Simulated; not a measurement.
```xyz
12

F    -0.786   -1.673   -1.978
C    -0.402   -0.856   -1.012
C     0.933   -0.507   -0.890
F     1.823   -0.992   -1.739
C     1.335    0.349    0.122
F     2.609    0.682    0.239
C     0.402    0.856    1.012
F     0.787    1.673    1.978
C    -0.933    0.507    0.890
F    -1.823    0.992    1.739
C    -1.335   -0.349   -0.122
F    -2.610   -0.682   -0.239
```

The species carries charge 0 and has multiplicity 1.

(1) List the PBE/def2-TZVPP orbital energies in eV (the Gaussian-basis code of the program). (Best estimate.)

Answers

(1) The calculation gave: Occupied: -661.51, -661.51, -661.51, -661.51, -661.51, -661.51, -272.30, -272.30, -272.30, -272.28, -272.28, -272.28, -32.31, -32.12, -32.12, -31.76, -31.76, -31.58, -22.91, -19.79, -19.79, -17.03, -17.03, -15.42, -15.33, -14.93, -14.05, -14.05, -13.57, -13.57, -13.42, -12.51, -12.51, -11.69, -11.69, -11.43, -10.93, -10.93, -10.62, -10.05, -10.05, -9.30, -8.75, -6.59, -6.59. Lowest empty: -1.91, -1.65, -1.65, 0.68, 0.68, 2.31, 2.59, 3.57.
